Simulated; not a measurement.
The numbers below are computed, except where a source is named.
Species: Sg3+. Configuration: [Rn] 5f14 6d3.

Level of theory: Dirac Kohn-Sham, Slater X-alpha with alpha = 0.839, spin-unpolarised, spherical densities, finite nucleus; open shells are shared between the two j in proportion to 2j + 1; Fermi nuclear charge, rms radius 5.97 fm (estimated from 0.836 A^(1/3) + 0.57 fm) (a radial shooting solver on a logarithmic mesh with Libxc functionals).

Energy parts (Ry):
total: -81734.4706
kinetic: 110228.4838
electron-nucleus: -220009.7196
Hartree: 29554.6835
exchange: -1507.9182

Orbitals (lengths in bohr, moments of r in powers of bohr):
| orbital | occ. | eigenvalue (Ry) | <r^2> |
|---|---|---|---|
| 1s1/2 | 2 | -12156.07 | 0.0001704 |
| 2s1/2 | 2 | -2410.942 | 0.002441 |
| 2p1/2 | 2 | -2344.376 | 0.001608 |
| 2p3/2 | 4 | -1756.157 | 0.002756 |
| 3s1/2 | 2 | -637.9882 | 0.01596 |
| 3p1/2 | 2 | -605.7277 | 0.01404 |
| 3p3/2 | 4 | -465.1327 | 0.02000 |
| 3d3/2 | 4 | -413.9914 | 0.01472 |
| 3d5/2 | 6 | -388.3001 | 0.01626 |
| 4s1/2 | 2 | -177.9464 | 0.07205 |
| 4p1/2 | 2 | -162.4159 | 0.07031 |
| 4p3/2 | 4 | -123.1585 | 0.09491 |
| 4d3/2 | 4 | -98.65860 | 0.09096 |
| 4d5/2 | 6 | -91.94644 | 0.09818 |
| 4f5/2 | 6 | -59.62585 | 0.08586 |
| 4f7/2 | 8 | -57.69073 | 0.08909 |
| 5s1/2 | 2 | -44.92744 | 0.2851 |
| 5p1/2 | 2 | -38.19614 | 0.2989 |
| 5p3/2 | 4 | -27.42726 | 0.4032 |
| 5d3/2 | 4 | -17.54817 | 0.4692 |
| 5d5/2 | 6 | -15.97685 | 0.5093 |
| 5f5/2 | 6 | -4.67877 | 0.8279 |
| 5f7/2 | 8 | -4.39557 | 0.8742 |
| 6s1/2 | 2 | -8.91625 | 1.287 |
| 6p1/2 | 2 | -6.70516 | 1.524 |
| 6p3/2 | 4 | -4.77623 | 2.222 |
| 6d3/2 | 1.2 | -2.34018 | 3.975 |
| 6d5/2 | 1.8 | -2.18961 | 4.402 |

The highest occupied level is 6d5/2 at -29.791 eV. Summed over all electrons, <r^2> = 50.04 bohr^2, which gives a Langevin (diamagnetic) susceptibility term of -39.6 x 10^-6 cm^3/mol.

Timing: the calculation behind this took 0.19 s (wall time) on one thread (processor not recorded).
